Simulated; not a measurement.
Species: Ra+. Configuration: [Rn] 5f0.5 7p0.5 (fractional occupations, a model configuration). Method: Dirac Kohn-Sham, BLYP, spin-unpolarised, spherical densities, finite nucleus; open shells are shared between the two j in proportion to 2j + 1; Fermi nuclear charge, rms radius 5.7211 fm; computed with a radial shooting solver on a logarithmic mesh with Libxc functionals.

Radial electron density D(r) = 4 pi r^2 rho(r):

| r (bohr) | D(r) (e/bohr) |
|---|---|
| 0.001799 | 38.93 |
| 0.002518 | 57.46 |
| 0.003496 | 80.02 |
| 0.004852 | 104.3 |
| 0.00679 | 125.0 |
| 0.009426 | 133.4 |
| 0.01309 | 127.4 |
| 0.01816 | 117.8 |
| 0.02542 | 127.1 |
| 0.03529 | 156.7 |
| 0.04898 | 166.7 |
| 0.068 | 141.1 |
| 0.09515 | 143.5 |
| 0.1321 | 160.3 |
| 0.1834 | 113.2 |
| 0.2545 | 101.9 |
| 0.3562 | 106.7 |
| 0.4945 | 55.04 |
| 0.6864 | 34.50 |
| 0.9605 | 23.13 |
| 1.333 | 10.98 |
| 1.851 | 6.374 |
| 2.57 | 2.627 |
| 3.596 | 0.5636 |
| 4.991 | 0.1953 |
| 6.929 | 0.1044 |
| 9.619 | 0.02608 |
| 13.46 | 0.002538 |
| 18.69 | 0.0001014 |

D(r) has 4 maxima, at r = 0.00958, 0.0449, 0.125, 0.313 bohr, and minima at 0.0192, 0.0792, 0.224 bohr, inside which lie 2.05, 10.93, 30.15 electrons.

Timing: the run behind this took 0.25 s of wall time on one thread (processor not recorded).
